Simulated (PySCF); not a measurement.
C2H4GeN2, SMILES N#C/N=[CH]\[GeH3]. Atoms are numbered in the order given.

```xyz
9

N      2.6923    -0.8928    -0.7956
C      2.0646    -0.0273    -0.3307
N      1.4746     1.0387     0.2148
C      0.2144     1.1141     0.4418
Ge    -1.1905    -0.2483     0.0778
H     -0.1160     2.0624     0.8980
H     -1.8182    -0.6219     1.4329
H     -2.2507     0.4270    -0.8107
H     -0.5599    -1.4637    -0.6105
```

The structure is a stationary point at B3LYP-D3(BJ)/def2-SVP. The structure was generated by enumeration; whether it is a known compound was not checked.

All values below come from CAM-B3LYP/def2-TZVP in PySCF.

ESP charges are fitted to the potential on shells at 1.4 to 2.0 van der Waals radii. Atomic charges (e):

```csv
atom,IAO,ESP fit,meta-Löwdin,Löwdin
N1,-0.29,-0.55,-0.26,0.04
C2,0.23,0.66,0.18,[?]
N3,-0.23,-0.51,-0.20,0.14
C4,-0.14,0.21,-0.09,-0.31
Ge5,0.47,0.13,0.35,[?]
H6,0.16,0.10,0.13,[?]
H7,-0.07,-0.02,-0.04,-0.05
H8,-0.07,-0.02,-0.04,-0.05
H9,-0.06,0.00,-0.03,-0.03
```

**Question.** Fill in the missing entries. (The exact figures need the calculation; the answer reports its results.)

**Answer.** 
- C2, Löwdin: -0.31
- Ge5, Löwdin: 0.42
- H6, Löwdin: 0.14
